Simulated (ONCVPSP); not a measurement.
**PBE ONCV dataset for Lu (Z = 71), scalar-relativistic all-electron reference.**

- Element: Lu
- Generator: ONCVPSP 4.0.1
- Type: optimised norm-conserving Vanderbilt (ONCV)
- Functional: PBE
- Relativity: scalar-relativistic
- Frozen core: [Kr] 4d10
- Valence charge: 25
- Reference configuration: 4f14 5s2 5p6 5d1 6s2
- Partial waves: 5s+6s: rc 1.70 bohr, ncon 5, nbas 8, qcut 6.7 1/bohr, 3 projectors, debl 1.4 Ha; 5p: rc 2.20 bohr, ncon 5, nbas 9, qcut 7.8 1/bohr, 2 projectors, debl 3.8 Ha; 5d: rc 3.00 bohr, ncon 3, nbas 7, qcut 4.5 1/bohr, 2 projectors, debl 2.3 Ha; 4f: rc 0.95 bohr, ncon 4, nbas 8, qcut 18.5 1/bohr, local
- Local potential: the f channel
- Core correction: polynomial model core, fcfact 0.3

All-electron outer shells of the reference configuration (PBE, scalar-relativistic, ld1.x):

```
shell  level (eV)  outermost node (bohr)  outermost maximum (bohr)
   4d     -191.92                   0.23                      0.48
   5s      -61.06                   0.57                      1.04
   5p      -31.66                   0.61                      1.19
   4f       -9.62                      –                      0.47
   6s       -4.66                   1.41                      3.08
   5d       -1.75                   0.68                      1.84
```

Question: Estimate the cutoffs (Ha) at which the residual kinetic energy of the hardest occupied pseudo-wave falls to 1 and 0.1 mHa per electron.

Answer: 146 Ha and 158 Ha.

Question: Does the potential have ghost states?

Answer: Ghosts flagged at negative energy: s at -870.8 eV, p at -289.4 eV, d at -162.0 eV; GHOST(+) flagged for s at 539.8 eV. A true bound ghost makes a file unfit for plane-wave use.

Question: Which valence shell sets the plane-wave cutoff?

Answer: 4f: 146 Ha for 1 mHa per electron, against 20 Ha for 5s.

Its largest configuration-test error is -12 meV (4f14 5s2 5p6 5d1 6s0). 1 of 4 tests not solved or not reliable.

Run time: the ONCVPSP run behind this took 7.3 s on one thread (processor not recorded).
